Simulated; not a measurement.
Program: an electronic-structure code. Geometries: PBE0-D4/def2-TZVP. ΔE: electronic, gas phase. CCSD(T)/CBS adds triple-zeta CCSD(T) − MP2 to the extrapolated MP2 energy (def2 sets, frozen cores). Functionals use def2-TZVPP. B3LYP here is the variant with VWN-RPA as its local correlation; programs differ in this. Each species was taken in one conformer, which may not be the lowest.

Consider the redistribution: `CB(O)F` + `CB1N[SiH2]1` → `CB(C)O` + `FB1N[SiH2]1`.

| level | ΔE (kcal/mol) |
| --- | --- |
| B3LYP-D4 | 9.7 |
| SCS-MP2/def2-TZVPP | 10.0 |

(1) What does CCSD(T)/CBS give? (Best estimate.)

(2) What do rigid-rotor, harmonic-oscillator terms from PBE0-D4/def2-TZVP frequencies (298.15 K, 1 bar) make of the CCSD(T)/CBS value? (Best estimate.)

Largest T1 diagnostic among the species: 0.014.

Answers

(1) Computed: +9.9 kcal/mol. The listed levels differ from it by -0.2, 0.1 kcal/mol.

(2) The program gave: ΔZPE = -0.1 kcal/mol, ΔH = +9.8 kcal/mol, ΔS = 1 J/(mol·K), ΔG = +9.8 kcal/mol.

From BLYP to BHLYP (50 % exact exchange), in def2-TZVPP and without D4, ΔE moves by +0.9 kcal/mol. Leaving LDA and LC-ωPBE aside and taking each functional with its dispersion term where it has one, the values, not all of them listed here, spread over 1.3 kcal/mol, from revPBE-D4 to r2SCAN0-D4.

CCSD(T)/CBS has its own doubt, a few kJ/mol and more with outer-core shells, so smaller differences from it don't rank the levels.

Wall times of runs on species here (7 to 11 atoms): revPBE-D4/def2-TZVPP single point (4 runs), 1.8 to 4.1 s each; PBE0-D4/def2-TZVPP single point (4 runs), 2.3 to 3.5 s each; B3LYP-D4/def2-TZVPP single point (4 runs), 3.1 to 5 s each; PBE0-D4/def2-TZVP vibrational analysis (4 runs), 76 s to 3.3 min each. They ran on 2 threads of Arm Neoverse V1 or Arm Neoverse V2 (where recorded). Some hosts were shared with other jobs. The program was a development build.
